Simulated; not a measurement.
Results of a calculation; reference values are marked as such.
All-electron atom: Rh I in [Kr] 4d8 5s1. Code: a radial shooting solver on a logarithmic mesh with Libxc functionals. Model: scalar-relativistic Kohn-Sham, exchange-only r2SCAN, spin-polarised, spherical densities, finite nucleus; open shells are filled with parallel spins first (spin-orbit coupling, left out, can overturn this in heavy ions); meta-GGA in the generalised Kohn-Sham scheme; Fermi nuclear charge, rms radius 4.4945 fm.

Normalised radial functions P(r) = r R(r), r in bohr:

| r | 4p up | 4p down |
|---|---|---|
| 0.001509 | 0.0013 | 0.0013 |
| 0.002045 | 0.0023 | 0.0023 |
| 0.002772 | 0.0039 | 0.0039 |
| 0.003787 | 0.0068 | 0.0068 |
| 0.005132 | 0.0116 | 0.0117 |
| 0.006956 | 0.0199 | 0.0200 |
| 0.009427 | 0.0336 | 0.0338 |
| 0.01278 | 0.0558 | 0.0561 |
| 0.01731 | 0.0903 | 0.0909 |
| 0.02347 | 0.1412 | 0.1420 |
| 0.0318 | 0.2097 | 0.2110 |
| 0.04345 | 0.2915 | 0.2932 |
| 0.05888 | 0.3591 | 0.3612 |
| 0.0798 | 0.3691 | 0.3711 |
| 0.1082 | 0.2616 | 0.2630 |
| 0.1466 | 0.0034 | 0.0032 |
| 0.1986 | -0.3416 | -0.3438 |
| 0.2692 | -0.5712 | -0.5744 |
| 0.3649 | -0.4404 | -0.4421 |
| 0.4985 | 0.1156 | 0.1180 |
| 0.6756 | 0.7699 | 0.7754 |
| 0.9156 | 1.0920 | 1.0942 |
| 1.241 | 0.9190 | 0.9178 |
| 1.682 | 0.5121 | 0.5087 |
| 2.279 | 0.1893 | 0.1858 |
| 3.089 | 0.0444 | 0.0421 |
| 4.186 | 0.0062 | 0.0053 |
| 5.719 | 0.0004 | 0.0003 |
| 7.751 | 0.0000 | 0.0000 |
| 10.5 | 0.0000 | 0.0000 |
| 14.24 | 0.0000 | 0.0000 |

4p up: eigenvalue -52.149 eV, 2 radial nodes at r = 0.147, 0.473 bohr, <r> = 1.09 bohr, 90 % of the charge inside 1.61 bohr. 4p down: eigenvalue -50.099 eV, 2 radial nodes at r = 0.147, 0.472 bohr, <r> = 1.08 bohr, 90 % of the charge inside 1.60 bohr.

Timing: the calculation behind this took 0.21 s of wall time on one thread of Arm Neoverse V2. The host was shared with other jobs, which can slow a run.
